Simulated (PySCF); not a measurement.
SMILES C=C[Si](N)(O)OCC (C4H11NO2Si), singlet (GFN2-xTB optimised geometry):

```
19

C     -1.385    -1.344     2.630
C     -0.962    -1.963     1.539
Si    -0.273    -1.113     0.000
N     -0.838     0.518     0.000
O      1.366    -1.113     0.000
O     -0.724    -1.871    -1.364
C     -0.182    -3.032    -1.942
C     -0.581    -3.100    -3.408
H     -1.771    -1.873     3.488
H     -1.361    -0.270     2.706
H     -1.013    -3.046     1.521
H     -1.825     0.657     0.130
H     -0.517     1.113    -0.748
H      1.825    -0.623     0.675
H     -0.564    -3.909    -1.405
H      0.907    -3.013    -1.841
H     -1.664    -3.108    -3.499
H     -0.196    -2.232    -3.937
H     -0.177    -4.002    -3.861
```

Calculation: B3LYP/def2-SVP run with PySCF 2.14.0.

### Question
What are the frontier orbital energies and the dipole moment?

### Answer
HOMO-2 -7.57 eV, HOMO-1 -7.45 eV, HOMO -6.98 eV, LUMO -0.15 eV, LUMO+1 1.34 eV; dipole moment 0.53 D.

On the same geometry PBE/def2-SVP in PySCF gives HOMO-2 -6.46 eV, HOMO-1 -6.20 eV, HOMO -5.74 eV, LUMO -0.97 eV, LUMO+1 0.78 eV; dipole moment 0.55 D.

Meta-Löwdin charges at B3LYP/def2-SVP: C1 -0.19, C2 -0.36, Si3 1.31, N4 -0.70, O5 -0.72, O6 -0.62, C7 0.06, C8 -0.28, H9 0.10, H10 0.10, H11 0.10, H12 0.21, H13 0.21, H14 0.33, H15 0.08, H16 0.09, H17 0.10, H18 0.10, H19 0.09.
